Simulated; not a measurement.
The numbers below are computed, except where a source is named.
The argon ion Ar+, configuration [He] 2s2 2p4 3s2 3p5 4f2 (not the ground configuration).

Code: a radial shooting solver on a logarithmic mesh with Libxc functionals. Model: scalar-relativistic Kohn-Sham, TASK exchange with Perdew-Wang LDA correlation, spin-polarised, spherical densities, finite nucleus; open shells are filled with parallel spins first; meta-GGA in the generalised Kohn-Sham scheme; Fermi nuclear charge, rms radius 3.4274 fm.

Energy parts (eV):
total: -13818.629
kinetic: 13887.425
electron-nucleus: -32030.099
Hartree: 5065.190
exchange-correlation: -741.145

Orbitals (lengths in bohr, moments of r in powers of bohr):
| orbital | occ. | eigenvalue (eV) | <r^2> | <r> |
|---|---|---|---|---|
| 1s up | 1 | -3271.122 | 0.009930 | 0.08589 |
| 1s down | 1 | -3262.984 | 0.009859 | 0.08560 |
| 2s up | 1 | -399.8306 | 0.1860 | 0.3966 |
| 2s down | 1 | -387.3917 | 0.1881 | 0.3987 |
| 2p up | 3 | -337.9513 | 0.1536 | 0.3533 |
| 2p down | 1 | -320.7357 | 0.1586 | 0.3587 |
| 3s up | 1 | -69.3949 | 1.612 | 1.187 |
| 3s down | 1 | -66.7176 | 1.673 | 1.209 |
| 3p up | 3 | -52.0145 | 1.777 | 1.238 |
| 3p down | 2 | -48.8569 | 1.883 | 1.274 |
| 4f up | 2 | -2.6909 | 59.18 | 7.302 |

The highest occupied level is 4f up at -2.691 eV. The density falls to 0.001 e/bohr^3 at r = 3.02 bohr. Spin moment in Bohr magnetons: 5. The spin density at the nucleus is -4.54 e/bohr^3 (1s -10.79, 2s 4.37, 3s 1.88).

Empty levels of this run are not shown, since the potential may be unsettled where no density lies.

Time and hardware: the calculation behind this took 0.45 s of wall time on one thread (processor not recorded).
